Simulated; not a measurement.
Results of a calculation; reference values are marked as such.
Q: The actinium ion Ac3+, [Rn]. Level of theory: non-relativistic Kohn-Sham, PBE, spin-polarised, spherical densities, point nucleus (a radial shooting solver on a logarithmic mesh with Libxc functionals). Every spin shell is full or empty, so the densities are truly spherical. Functionals are evaluated on that one density, not self-consistently. Rank these orbital-free kinetic functionals by their error against the exact value of the orbitals, and give that value: Thomas-Fermi, TF + vW/5, LC94, APBEK, Pearson, LKT, DePristo-Kress, Ernzerhof.

A: Exact: 23720.0 hartree. From best to worst, with 100 (|E| - |E exact|)/|E exact| (equal figures are ties): LC94 +0.04, APBEK +0.06, DePristo-Kress -0.19, Ernzerhof -0.45, Pearson -0.79, TF + vW/5 +2.39, Thomas-Fermi -4.44, LKT +15.30.

The run behind this took 0.28 s (wall time) on one thread (processor not recorded).
